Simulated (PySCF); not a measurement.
# Spectroscopy problems

Level of theory: structure optimised with PBE0-D3(BJ)/def2-SVP, couplings computed with B3LYP/pcJ-1 (spin–dipole term left out of most H,H and C,H couplings), shielding tensors at PBE0/pcSseg-1 (GIAO), in PySCF 2.14 (one conformer, rapidly exchanging positions averaged, no relativistic terms, no solvent model).

Chemical shifts δ = σref − σ; $^{1}$H (31.27 ppm) and $^{13}$C (184.41 ppm) vs TMS, all at this level. Multiplet labels drop J under 1 Hz and among equivalent protons, and merge close values. Unscaled 3J(H,H) run several per cent high. One-bond C–F couplings are unscaled and too large by tens of Hz. Shifts are as computed. Against solution values, carbons near 30 ppm lie about +2 ppm off and those near 130 ppm about +5 ppm. Of 1211 compounds with measured shifts, 218 miss one by over three times the rms of a fit or turn the order of signals round; such compounds aren't used in these exercises. OH and NH positions are gas-phase values without hydrogen bonding to other molecules.

(1) C$_{6}$H$_{6}$O$_{3}$. $^{1}$H NMR (300 MHz, computed): δ 6.90 (d, J = 2.6 Hz, 1H), 6.73 (d, J = 3.9 Hz, 1H), 6.47 (dd, J = 3.9, 2.6 Hz, 1H), 2.19 (s, 3H). $^{13}$C{$^{1}$H} NMR (computed): δ 167.0 (C), 157.0 (C), 134.9 (CH), 117.2 (CH), 96.3 (CH), 22.2 (CH3). What is it?

(2) C$_{3}$H$_{5}$F$_{3}$O. $^{1}$H NMR (300 MHz, computed): δ 3.77 (qq, J = 7.3, 6.7 Hz, 1H), 1.35 (d, J = 7.3 Hz, 3H), 1.09 (br s, 1H). $^{13}$C{$^{1}$H} NMR (computed): δ 131.0 (C, q, J = 347.3 Hz), 69.3 (CH, q, J = 33.0 Hz), 15.6 (CH3, q, J = 1.5 Hz). What is it?

Results:

(1) SMILES CC(=O)Oc1ccco1. Rings plus π bonds: 4 (1 ring in the answer). 6 carbon signals for 6 carbons: no two carbons are equivalent. Carbon types of the structure: 2 × C, 3 × CH, 1 × CH3, which accounts for all hydrogens. δC 167.0: ester carbonyl carbon; it is a carbonyl in resonance with an O or N lone pair, the region of acids, esters and amides. δC 157.0: aromatic carbon bearing oxygen; the electronegative substituent deshields the carbon that carries it. δC 134.9: aromatic CH next to the ring oxygen. δC 117.2, 96.3: aromatic CH. The protons at 6.73 and 6.47 share a coupling of 3.9 Hz (vicinal, an ortho-type coupling).

The data come from this structure; uniqueness wasn't tested.

(2) `C[C@H](O)C(F)(F)F`. Rings plus π bonds: 0. 3 carbon signals for 3 carbons: no two carbons are equivalent. Carbon types of the structure: 1 × C, 1 × CH, 1 × CH3, leaving 1 H on heteroatoms. δC 131.0: CF3 carbon; 3 electronegative neighbours deshield it. δC 69.3: sp3 CH bonded to O; pulled downfield by the heteroatom. δH 3.77: hydrogen on an sp3 CH bonded to O; its carbon carries O, which withdraws density. δH 1.09: hydrogen on an alcohol oxygen; labile proton, position sensitive to the medium. The protons at 1.35 and 3.77 share a coupling of 7.3 Hz (vicinal).

The shifts were computed for this structure.

Wall times with 12 to 15 atoms in the input: PBE0/pcSseg-1 NMR shielding (2 runs), 9.5 to 19 s each; B3LYP/pcJ-1 indirect spin-spin coupling (2 runs), 32 to 37 s each. They ran on one thread (processor not recorded). The times give a sense of scale, and aren't a controlled comparison.
